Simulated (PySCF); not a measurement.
Cl3Si, charge +1, singlet, at a GFN2-xTB geometry (a state made from the parent by changing its charge); CCSD(T)/STO-3G run with PySCF.

Input for PySCF:
```python
from pyscf import gto, scf, cc

mol = gto.M(
    atom='''
Cl    1.886515   -0.449020   -0.026176
Si   -0.000000   -0.000000   -0.000000
Cl   -1.332436   -1.409159   -0.011368
Cl   -0.554079    1.858179    0.037544
''',
    basis='sto-3g',
    charge=1,
    spin=0,
    verbose=4,
)

mf = scf.RHF(mol)
mf.kernel()

mycc = cc.CCSD(mf, frozen=20)
mycc.kernel()
et = mycc.ccsd_t()
print('E(CCSD(T)) = %.10f' % (mycc.e_tot + et))
```

Question: Write the output that PySCF gives for this input, abridged.

Answer: 
```
PySCF version 2.14.0

[INPUT] verbose = 4
[INPUT] num. atoms = 4
[INPUT] num. electrons = 64
[INPUT] charge = 1
[INPUT] spin (= nelec alpha-beta = 2S) = 0
[INPUT] symmetry False subgroup None
[INPUT] Mole.unit = angstrom
[INPUT] Symbol           X                Y                Z      unit          X                Y                Z       unit  Magmom
[INPUT]  1 Cl     1.886515000000  -0.449020000000  -0.026176000000 AA    3.564996679884  -0.848524824452  -0.049465471037 Bohr   0.0
[INPUT]  2 Si     0.000000000000   0.000000000000   0.000000000000 AA    0.000000000000   0.000000000000   0.000000000000 Bohr   0.0
[INPUT]  3 Cl    -1.332436000000  -1.409159000000  -0.011368000000 AA   -2.517939118511  -2.662924575966  -0.021482406584 Bohr   0.0
[INPUT]  4 Cl    -0.554079000000   1.858179000000   0.037544000000 AA   -1.047057561373   3.511449400418   0.070947877621 Bohr   0.0

nuclear repulsion = 331.402182940875
number of shells = 20
number of NR pGTOs = 108
number of NR cGTOs = 36
basis = sto-3g
ecp = {}

******** <class 'pyscf.scf.hf.RHF'> ********
method = RHF
initial guess = minao
damping factor = 0
level_shift factor = 0
DIIS = <class 'pyscf.scf.diis.CDIIS'>
diis_start_cycle = 1
diis_space = 8
diis_damp = 0
SCF conv_tol = 1e-09
SCF conv_tol_grad = None
SCF max_cycles = 50
direct_scf = True
direct_scf_tol = 1e-13
Set gradient conv threshold to 3.16228e-05
Initial guess from minao.
init E= -1649.15747082325
  HOMO = -0.520038522898831  LUMO = 0.000326082642844727  gap/eV = 14.15984
cycle= 1 E= -1649.04193001453  delta_E= 0.116  |g|= 0.527  |ddm|= 2.71
  HOMO = -0.677297800237576  LUMO = -0.267355897304213  gap/eV = 11.15509
cycle= 2 E= -1649.16961259054  delta_E= -0.128  |g|= 0.175  |ddm|= 1.54
  HOMO = -0.689797508774204  LUMO = -0.166539354921873  gap/eV = 14.23858
cycle= 3 E= -1649.18224885916  delta_E= -0.0126  |g|= 0.0151  |ddm|= 0.343
  HOMO = -0.690500471043848  LUMO = -0.161195703887047  gap/eV = 14.40312
cycle= 4 E= -1649.18246092551  delta_E= -0.000212  |g|= 0.00263  |ddm|= 0.0599
  HOMO = -0.690420759788678  LUMO = -0.162142201719252  gap/eV = 14.37519
cycle= 5 E= -1649.1824692694  delta_E= -8.34e-06  |g|= 0.000742  |ddm|= 0.0105
  HOMO = -0.690396080829442  LUMO = -0.162023651758653  gap/eV = 14.37775
cycle= 6 E= -1649.18246986897  delta_E= -6e-07  |g|= 9.01e-05  |ddm|= 0.00313
  HOMO = -0.690383415080714  LUMO = -0.162045174992878  gap/eV = 14.37682
cycle= 7 E= -1649.18246987861  delta_E= -9.65e-09  |g|= 7.47e-06  |ddm|= 0.000405
  HOMO = -0.690381891743033  LUMO = -0.162044004604691  gap/eV = 14.37681
cycle= 8 E= -1649.18246987865  delta_E= -3.96e-11  |g|= 4.61e-07  |ddm|= 2.3e-05
  HOMO = -0.690381870903189  LUMO = -0.16204411984919  gap/eV = 14.37680
Extra cycle  E= -1649.18246987865  delta_E= 1.82e-12  |g|= 1.44e-07  |ddm|= 1.34e-06
converged SCF energy = -1649.18246987865

******** <class 'pyscf.cc.ccsd.CCSD'> ********
CC2 = 0
CCSD nocc = 12, nmo = 16
frozen orbitals 20
max_cycle = 50
direct = 0
conv_tol = 1e-07
conv_tol_normt = 1e-05
diis_space = 6
diis_start_cycle = 0
diis_start_energy_diff = 1e+09
Init t2, MP2 energy = -1649.244369617  E_corr(MP2) -0.0618997383494368
Init E_corr(CCSD) = -0.0618997383494478
cycle = 1  E_corr(CCSD) = -0.0676616562983483  dE = -0.00576191795  norm(t1,t2) = 0.0535799
cycle = 2  E_corr(CCSD) = -0.0720042700891532  dE = -0.00434261379  norm(t1,t2) = 0.0168397
cycle = 3  E_corr(CCSD) = -0.0729935522283778  dE = -0.000989282139  norm(t1,t2) = 0.00804809
cycle = 4  E_corr(CCSD) = -0.0736272749216383  dE = -0.000633722693  norm(t1,t2) = 0.00273773
cycle = 5  E_corr(CCSD) = -0.0735643744633649  dE = 6.29004583e-05  norm(t1,t2) = 0.000651859
cycle = 6  E_corr(CCSD) = -0.0735680488729025  dE = -3.67440954e-06  norm(t1,t2) = 0.000107434
cycle = 7  E_corr(CCSD) = -0.0735690639244493  dE = -1.01505155e-06  norm(t1,t2) = 3.7363e-05
cycle = 8  E_corr(CCSD) = -0.0735687761351889  dE = 2.8778926e-07  norm(t1,t2) = 5.95454e-06
cycle = 9  E_corr(CCSD) = -0.0735687335409782  dE = 4.25942106e-08  norm(t1,t2) = 2.19983e-06
CCSD converged
E(CCSD) = -1649.256038612192  E_corr = -0.07356873354097825
CCSD(T) correction = -0.00425330271619419
E(CCSD(T)) = -1649.2602919149
```
